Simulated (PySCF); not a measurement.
Calculation: TPSSh-D3(BJ)/def2-TZVP // PBE-D3(BJ)/def2-SVP (PySCF). Isolated molecules, 0 K electronic values unless said otherwise. One relaxed conformer stands for a flexible species; it need not be the lowest. 

Reference species: [Hf(F)3(OH)] (neutral, multiplicity 1).

```yaml
mean_distance_from_the_central_atom_to_its_bonded_neighbours: 1.922 Å
coordination_number: 4
charge on the central atom (Mulliken): 1.69 e
```

Changed species: [Hf(F)3(CH3)] (Y = CH3; the reference has Y = OH).

Task: Predict the effect on the mean distance from the central atom to its bonded neighbours, coordination number and charge on the central atom (Mulliken).

Result: the mean distance from the central atom to its bonded neighbours goes up by 0.069 Å, to 1.991 Å; the coordination number hardly moves; the charge on the central atom (Mulliken) drops by 0.18 e, to 1.51 e.
